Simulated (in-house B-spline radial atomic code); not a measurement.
Ra⁺. Computed with a B-spline radial atomic code. Model: all-electron spherical atom, spin shells full or empty, radial basis limit, no spin-orbit coupling, Breit or QED, empty-state partial waves extrapolated as (l+1/2)^-4, RPA, G0W0 and static COHSEX of the highest shell as one setting changes (uncorrelated shells keep exact exchange).

In a row where one electron alone is correlated, RPA and GW hold only self-correlation.

Without the two-electron picture change, core correlation of heavy ions comes too large.

Given: element Ra; charge 1; filled core Rn; hamiltonian one-electron scalar X2C; mean-field start HSE06; highest l of empty states 9; nuclear rms radius 5.7211 fm; highest mean-field shell 7s up.

Shell: 7s 1 0 (electrons up and down).

```tsv
lowest nl shells left uncorrelated	RPA correlation energy (hartree)	G0W0 level (eV)	G0W0 minus most complete (meV)	COHSEX level (eV)
0	-7.7051	-10.546	0	-11.759
1	-7.4355	-10.546	0	-11.758
2	-7.2145	-10.546	-0.2	-11.759
3	-6.5774	-10.546	0.1	-11.758
4	-6.375	-10.547	-0.7	-11.76
5	-5.7454	-10.546	-0.5	-11.76
6	?	?	?	?
7	-4.5037	-10.548	-2.3	-11.766
8	?	?	?	?
9	-2.9727	-10.543	3	-11.758
10	-1.5864	-10.523	22.4	-11.725
11	-1.4557	-10.528	18.2	-11.735
12	-1.0549	-10.517	28.9	-11.719
13	-0.33805	-10.417	128.9	-11.573
14	-0.24545	-10.404	142.3	-11.558
15	-0.015442	-9.939	606.9	-10.896
```

**Question.** What follows for lowest nl shells left uncorrelated = 8?

**Answer.** RPA correlation energy -3.9411 hartree; G0W0 level -10.548 eV; G0W0 minus most complete -2.2 meV; COHSEX level -11.766 eV.

**Question.** What follows for lowest nl shells left uncorrelated = 6?

**Answer.** RPA correlation energy -4.6901 hartree; G0W0 level -10.544 eV; G0W0 minus most complete 1.4 meV; COHSEX level -11.757 eV.

Run times: 16 timed runs behind this needed 3 to 18 s of wall time each (median 11 s), on one thread of Intel Xeon Platinum 8488C (Sapphire Rapids). The hosts were shared with other jobs.
